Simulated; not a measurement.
Lr51+, 52 electrons, occupied as [Kr] 4d10 4f6. Method: scalar-relativistic Kohn-Sham, LB94 model potential, spin-polarised, spherical densities, finite nucleus; open shells are filled with parallel spins first (spin-orbit coupling, left out, can overturn this in heavy ions); Fermi nuclear charge, rms radius 5.95 fm (estimated from 0.836 A^(1/3) + 0.57 fm); computed with a radial shooting solver on a logarithmic mesh with Libxc functionals.

X-ray form factor f0, the Fourier transform of the density (f0(0) = 52):

sin(theta)/lambda (1/angstrom),f0 (electrons)
0.05,51.956
0.1,51.826
0.15,51.609
0.2,51.308
0.25,50.925
0.3,50.463
0.4,49.313
0.5,47.892
0.6,46.239
0.8,42.408
1,38.187
1.25,32.887
1.5,28.048
2,20.769

Timing: the run behind this took 0.22 s (wall time) on one thread (processor not recorded).
